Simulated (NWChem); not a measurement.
|  | SMILES | formula | geometry optimised at |
|---|---|---|---|
| A | [HfH4] | HfH4 | PBE0/def2-SVP |
| B | [CH3][ZrH3] | CH6Zr | PBE0/def2-SVP |
| C | [Br][AlH2] | AlH2Br | B3LYP/6-31G* (spherical d) |
| D | [Br][AlH][Br] | AlHBr2 | B3LYP/6-31G* (spherical d) |

Problem. Rank by lowest singlet excitation energy, lowest first, as NWChem gives it at PBE0/def2-SVPD, TDA; def2 core potentials past Kr.

Solution. B (4.09 eV), A (4.36 eV), C (5.06 eV), D (5.58 eV)
